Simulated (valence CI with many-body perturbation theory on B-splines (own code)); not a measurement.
## E1 line list for Sg²⁺

Calculated by configuration interaction combined with many-body perturbation theory (CI+MBPT): four valence electrons over a frozen Dirac-Fock core [Rn] 5f14, radial functions for each j: 7 s, 7 p, 8 d, 6 f, 4 g, 1 h, with the one-electron correlation potential Σ1 (screened to all orders), the two-electron term Σ2, the three-electron term Σ3, Breit, model QED; selected single and double excitations, second order for the rest, scaled by the run's own slope (own B-spline code, finite nucleus).

No measured spectrum was set against this ion. As an estimate, terms of the open shell hold to 2 to 4 % of their energy, and close levels can change places; different configurations can be misplaced against each other by 1,000 to 8,000 cm⁻¹. Among the levels kept, up to 410 cm⁻¹ of a level comes from second order outside the variational space, and about a tenth of that is noise between levels of different J, which matters for small intervals.

Lines 251 to 300 of 564 in falling wavelength, among levels below 99276 cm⁻¹, chosen from the strongest by gf and those to the six lowest levels. Wavelengths and rates use the calculated energies, so an error of 2000 cm⁻¹ moves a line at 1624 Å by 3.2 % and its rate by three times that or more. Electric multipoles are in the length gauge, E1 and E2 with the static RPA response of the core. Weak lines are less certain than strong ones. Lines between different terms over intervals too small for the method are left out, as are lines whose strength nearly cancels. Where a level lies close to another of its J and parity, the split of strength between their lines is uncertain. The highest levels of a list are the least certain.

Levels are named by their leading jj configuration (3d3/2^4 stands for four electrons in 3d with j = 3/2), which in mixed levels can hold well under half, so a name can repeat and another be missing. Letters in brackets count levels of one name in rising energy.

```tsv
λ vac (Å)	Upper	Lower	A (s⁻¹)	S (a.u.) with core polarisation	S without
1624	(6d3/2 6d5/2^2 7p1/2) J=4 [d]	(6d3/2 6d5/2^2 7s) J=3 [c]	6.69e+07	1.27e+00	1.63e+00
1622	(6d3/2^2 6d5/2 7p3/2) J=4 [e]	(6d3/2^2 6d5/2^2) J=5	1.24e+08	2.35e+00	2.73e+00
1620	(6d3/2^2 6d5/2 7p3/2) J=3 [a]	(6d3/2^2 6d5/2^2) J=3 [a]	1.99e+08	2.92e+00	3.49e+00
1620	(6d5/2^2 7s 7p3/2) J=3	(6d3/2 6d5/2^2 7s) J=3 [d]	5.65e+07	8.30e-01	9.73e-01
1619	(6d3/2^2 7s 7p3/2) J=3 [a]	(6d3/2^2 6d5/2 7s) J=4 [a]	2.81e+08	4.12e+00	4.88e+00
1617	(6d3/2 6d5/2^2 7p1/2) J=2 [c]	(6d3/2^2 6d5/2^2) J=2 [b]	1.40e+08	1.46e+00	1.80e+00
1616	(6d3/2^2 6d5/2 7p3/2) J=5 [b]	(6d3/2 6d5/2^2 7s) J=6	6.25e+08	1.43e+01	1.70e+01
1616	(6d3/2 6d5/2 7s 7p1/2) J=2 [a]	(6d3/2^3 7s) J=2	8.19e+07	8.52e-01	1.12e+00
1615	(6d3/2 6d5/2 7s 7p3/2) J=5 [b]	(6d5/2^3 7s) J=4 [a]	3.42e+07	7.84e-01	9.03e-01
1615	(6d3/2 6d5/2 7s 7p1/2) J=2 [c]	(6d3/2^2 6d5/2 7s) J=3 [a]	3.61e+08	3.75e+00	4.63e+00
1615	(6d3/2^2 7s 7p3/2) J=1	(6d3/2^2 6d5/2 7s) J=2 [a]	3.99e+08	2.49e+00	2.99e+00
1613	(6d3/2 6d5/2^2 7p1/2) J=5 [a]	(6d3/2^2 6d5/2 7s) J=5	1.19e+08	2.71e+00	3.52e+00
1613	(6d3/2 6d5/2 7s 7p3/2) J=3 [b]	(6d3/2^3 6d5/2) J=4	2.08e+08	3.02e+00	3.58e+00
1613	(6d3/2^2 6d5/2 7p1/2) J=3 [c]	(6d3/2 6d5/2 7s^2) J=4	2.02e+08	2.92e+00	3.47e+00
1609	(6d3/2 6d5/2^2 7p1/2) J=4 [b]	(6d3/2 6d5/2 7s^2) J=3	7.03e+07	1.30e+00	1.65e+00
1609	(6d3/2^2 7s 7p3/2) J=4	(6d3/2^2 6d5/2 7s) J=5	1.03e+09	1.90e+01	2.34e+01
1605	(6d3/2 6d5/2 7s 7p3/2) J=3 [a]	(6d3/2 6d5/2^2 7s) J=4 [a]	1.29e+08	1.85e+00	2.23e+00
1605	(6d5/2^3 7p1/2) J=5	(6d3/2^2 6d5/2^2) J=5	2.10e+08	4.71e+00	5.93e+00
1604	(6d3/2 6d5/2 7s 7p3/2) J=1 [b]	(6d3/2 6d5/2^2 7s) J=1 [b]	1.22e+08	7.45e-01	8.49e-01
1599	(6d3/2^2 6d5/2 7p3/2) J=4 [b]	(6d3/2^2 6d5/2^2) J=4 [a]	6.12e+07	1.11e+00	1.32e+00
1596	(6d3/2 6d5/2 7s 7p3/2) J=2 [a]	(6d3/2^2 6d5/2^2) J=3 [a]	1.08e+08	1.08e+00	1.29e+00
1594	(6d3/2^2 7s 7p3/2) J=1	(6d3/2^2 6d5/2 7s) J=1 [a]	1.72e+08	1.03e+00	1.21e+00
1593	(6d3/2^2 7s 7p3/2) J=0	(6d3/2^2 6d5/2 7s) J=1 [a]	6.97e+08	1.39e+00	1.64e+00
1592	(6d3/2 6d5/2 7s 7p3/2) J=2 [d]	(6d3/2 6d5/2^2 7s) J=3 [d]	1.41e+08	1.40e+00	1.67e+00
1591	(6d3/2 6d5/2^2 7p1/2) J=4 [b]	(6d3/2^2 6d5/2 7s) J=4 [a]	1.15e+08	2.06e+00	2.56e+00
1584	(6d3/2 6d5/2 7s 7p3/2) J=3 [d]	(6d3/2^2 6d5/2^2) J=4 [a]	5.87e+07	8.06e-01	9.36e-01
1583	(6d3/2^2 6d5/2 7p3/2) J=1 [c]	(6d3/2 6d5/2^2 7s) J=2 [a]	4.03e+08	2.37e+00	2.85e+00
1581	(6d3/2^2 7s 7p3/2) J=2 [a]	(6d3/2^2 6d5/2 7s) J=2 [a]	1.56e+08	1.52e+00	1.82e+00
1580	(6d3/2^2 6d5/2 7p3/2) J=0 [a]	(6d3/2 6d5/2^2 7s) J=1 [a]	5.16e+08	1.00e+00	1.17e+00
1579	(6d3/2^2 6d5/2 7p3/2) J=2 [c]	(6d3/2 6d5/2^2 7s) J=2 [a]	7.92e+07	7.69e-01	9.13e-01
1576	(6d3/2 6d5/2 7s 7p1/2) J=3 [c]	(6d3/2^2 7s^2) J=2	1.44e+08	1.95e+00	2.50e+00
1575	(6d3/2 6d5/2 7s 7p3/2) J=2 [c]	(6d5/2^2 7s^2) J=2	1.69e+08	1.63e+00	1.95e+00
1575	(6d3/2 6d5/2^2 7p1/2) J=2 [b]	(6d3/2^2 6d5/2 7s) J=2 [b]	7.97e+07	7.68e-01	9.92e-01
1574	(6d3/2^2 6d5/2 7p3/2) J=4 [b]	(6d3/2 6d5/2^2 7s) J=3 [b]	7.38e+07	1.28e+00	1.55e+00
1573	(6d3/2 7s^2 7p1/2) J=1	(6d3/2^3 7s) J=2	1.52e+08	8.74e-01	1.11e+00
1569	(6d3/2 6d5/2 7s 7p1/2) J=2 [a]	(6d3/2^3 7s) J=1	3.34e+07	3.18e-01	4.12e-01
1568	(6d3/2^3 7p3/2) J=2	(6d3/2 6d5/2 7s^2) J=3	1.79e+08	1.70e+00	1.99e+00
1566	(6d3/2 7s^2 7p3/2) J=1	(6d3/2^2 6d5/2 7s) J=1 [b]	1.75e+08	9.96e-01	1.20e+00
1565	(6d3/2^2 6d5/2 7p3/2) J=5 [b]	(6d3/2^2 6d5/2^2) J=4 [a]	4.79e+07	9.95e-01	1.19e+00
1564	(6d3/2 6d5/2 7s 7p3/2) J=4 [b]	(6d3/2 6d5/2^2 7s) J=5 [a]	7.94e+08	1.35e+01	1.62e+01
1562	(6d5/2^2 7s 7p1/2) J=5	(6d3/2^2 6d5/2 7s) J=5	1.68e+08	3.49e+00	4.41e+00
1560	(6d3/2^2 6d5/2 7p3/2) J=1 [b]	(6d3/2^2 6d5/2^2) J=2 [a]	2.28e+08	1.28e+00	1.52e+00
1559	(6d3/2 6d5/2^2 7p1/2) J=3 [e]	(6d3/2^2 6d5/2^2) J=4 [a]	1.11e+08	1.46e+00	1.74e+00
1553	(6d3/2 6d5/2^2 7p1/2) J=2 [d]	(6d3/2^2 6d5/2^2) J=2 [a]	1.72e+08	1.58e+00	2.02e+00
1550	(6d3/2^2 6d5/2 7p3/2) J=2 [c]	(6d3/2^2 6d5/2^2) J=3 [a]	9.41e+07	8.64e-01	1.01e+00
1550	(6d3/2 6d5/2 7s 7p3/2) J=2 [a]	(6d3/2 6d5/2^2 7s) J=3 [a]	1.24e+08	1.14e+00	1.33e+00
1548	(6d3/2 6d5/2 7s 7p3/2) J=2 [d]	(6d3/2 6d5/2^2 7s) J=3 [c]	1.01e+08	9.27e-01	1.14e+00
1544	(6d5/2^2 7s 7p3/2) J=3	(6d5/2^2 7s^2) J=2	1.07e+08	1.36e+00	1.61e+00
1541	(6d3/2^2 6d5/2 7p3/2) J=2 [b]	(6d3/2 6d5/2^2 7s) J=3 [a]	3.52e+08	3.18e+00	3.82e+00
1541	(6d3/2^2 6d5/2 7p3/2) J=4 [e]	(6d3/2^2 6d5/2^2) J=4 [a]	4.92e+07	8.00e-01	9.28e-01
```

Cost: the run behind this took 5.1 min on one thread of Intel Xeon at 2.3 GHz. The host was shared with other jobs.
